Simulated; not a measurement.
The numbers below are computed, except where a source is named.
All-electron atom: Kr16+ in [Ar] 3d2 (the NIST ground configuration).

Level of theory: scalar-relativistic Kohn-Sham, BLYP, spin-unpolarised, spherical densities, point nucleus (a radial shooting solver on a logarithmic mesh with Libxc functionals).

Energy parts (eV):
part                       energy
total                  -72398.598
kinetic                 74159.664
electron-nucleus      -163324.840
Hartree                 18912.767
exchange-correlation    -2146.189

Orbitals (lengths in bohr, moments of r in powers of bohr; <r^-3> diverges for s and p1/2; r(90%) holds 90 % of the orbital's charge):
orbital,occ.,eigenvalue (eV),r(90%),<r^2>,<r^-3>,<r>
1s,2,-14716.28,0.0742,0.002319,-,0.04149
2s,2,-2420.266,0.282,0.03929,-,0.1827
2p,6,-2206.206,0.259,0.03100,1504,0.1593
3s,2,-737.2303,0.707,0.2663,-,0.4835
3p,6,-668.1274,0.713,0.2641,290.6,0.4783
3d,2,-562.4202,0.687,0.2288,40.44,0.4419

The highest occupied level is 3d at -562.42 eV. For comparison, the ionisation energy in NIST's Atomic Spectra Database is 591 eV (theoretical). In exact Kohn-Sham theory the highest level is minus the ionisation energy, but local and semilocal functionals leave it too shallow, through self-interaction and a potential that decays too fast; potentials with the right tail come closer. The density falls to 0.001 e/bohr^3 at r = 1.36 bohr. Summed over all electrons, <r^2> = 2.844 bohr^2, which gives a Langevin (diamagnetic) susceptibility term of -2.25 x 10^-6 cm^3/mol.

Beside tabulated values, note that spin-unpolarised runs miss the spin-polarisation part of the exchange energy of open shells.

Cost: the run behind this took 0.05 s on one thread (processor not recorded).
